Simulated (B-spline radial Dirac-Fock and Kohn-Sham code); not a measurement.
**Binding energies of Rf⁹⁰⁺ at several levels of theory**

System: Rf⁹⁰⁺, configuration [Ne] 3s2 3p2 (predicted ground configuration).

The density-functional columns are spherical, spin-unpolarised Dirac-Kohn-Sham results without Breit or QED terms: −ε is minus the orbital energy of the initial state and ΔSCF the difference of two total energies. The reference in the last column comes from relaxed Dirac-Fock hole states (ΔSCF) with Breit and QED corrections and a finite nucleus. All numbers are from a radial finite-basis atomic code, in eV; a selection of levels is shown. The Kohn-Sham columns are given as differences from the reference. For the 1s level of heavy atoms much of the gap between ΔSCF and the reference is the Breit and QED part, -1127.0 eV here; for other levels the error of the functional can be larger.

```
     level  LDA −ε − DF  LDA ΔSCF − DF  Dirac-Fock
    K (1s)       +113.4        +1148.8    166471.0
   L1 (2s)       -212.3          +42.3     40155.5
L2 (2p1/2)        -89.2         +235.1     39262.3
L3 (2p3/2)       -167.8          +75.9     31993.7
   M1 (3s)        -54.1          +47.1     16071.9
 M2,3 (3p)        -64.5          +34.5     14446.7
```

Values without a named source are computed, but for edge energies of neutral atoms, which are taken from tables.
